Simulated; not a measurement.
Gas-phase electronic energies from the program, PBE0-D4/def2-TZVP geometries. CBS: MP2 limit from def2 TZ/QZ plus the TZ coupled-cluster correction, frozen cores. This one scheme is used for every species. Double bonds are as drawn, so ΔE can hold a change between cis and trans. Functionals use def2-TZVPP. One conformer a species, not always the lowest.

Consider the formal hydrolysis of a C–B bond: `B/C(C)=C/Cl` + H₂O → `C/C(O)=C/Cl` + BH₃.

```tsv
level	ΔE (eV)
PBE-D4	0.87
PBE0-D4	0.84
ωB97X-V	0.73
HF/def2-TZVPP	0.63
HF/def2-QZVPP	0.64
SCS-MP2/def2-QZVPP	0.88
HF/CBS(def2)	0.64
CCSD/CBS(def2)	0.87
```

(1) What does CCSD(T)/CBS give? (Best estimate.)

Largest T1 diagnostic among the species: 0.012.

Results:

(1) Computed: +0.90 eV. The listed levels differ from it by -0.03, -0.06, -0.17, -0.27, -0.26, -0.02, -0.26, -0.03 eV.

In def2-TZVPP, CCSD(T) changes the Hartree–Fock value by +0.22 eV (the triples alone add +0.03 eV) and MP2 changes it by +0.29 eV. The D4 term adds +0.04 eV with B3LYP and +0.02 eV with PBE0; it sums over pairs of atoms, weighted by their polarisabilities, and B3LYP, whose exchange is more repulsive, gets the larger term.

B3LYP here is the variant with VWN-RPA as its local correlation; programs differ in this.

CCSD(T)/CBS has its own doubt, a few kJ/mol and more with outer-core shells, so smaller differences from it don't rank the levels.

Wall-clock times of runs on species here (3 to 11 atoms): PBE-D4/def2-TZVPP single point (4 runs), 0.25 to 1.6 s each; wB97X-V/def2-TZVPP single point (4 runs), 0.5 to 3.9 s each; PBE0-D4/def2-TZVP relaxation (4 runs), 0.8 to 17 s each; CCSD(T)/def2-TZVPP single point (4 runs), 0.3 to 43 s each. They ran on 2 to 4 threads of Intel Xeon 6975P-C (where recorded). Some hosts were shared with other jobs. The program was a development build.
